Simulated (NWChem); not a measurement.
System: InNH₆; SMILES of its parts N.[InH3]

NWChem input:

```
start job
memory heap 200 mb stack 900 mb global 1100 mb
geometry units angstroms noautoz
  In     0.000000     0.000000    -0.427670
  H      1.234368     1.234368    -0.615902
  H      0.451810    -1.686179    -0.615902
  H     -1.686179     0.451810    -0.615902
  N      0.000000     0.000000     1.989844
  H     -0.676113    -0.676113     2.368438
  H     -0.247474     0.923587     2.368438
  H      0.923587    -0.247474     2.368438
end
basis spherical
  In library def2-svp
  H library def2-svp
  N library def2-svp
end
ecp
  In library def2-ecp
end
dft
  xc r2scan
  iterations 150
  mulliken
end
task dft energy
```

Coordinates come from a PBE-D3(BJ)/def2-SVP optimisation. def2 effective core potentials on In; no spin-orbit coupling.

**Question.** Give the results of this calculation. (r2SCAN/def2-SVP with def2 effective core potentials on In.) Quantities: energy (Ha); highest occupied level (eV); orbital gap (eV); dipole (D).

**Answer.** 
- energy (Ha) = -248.46
- highest occupied level (eV) = -6.31
- orbital gap (eV) = 5.89
- dipole (D) = 5.06
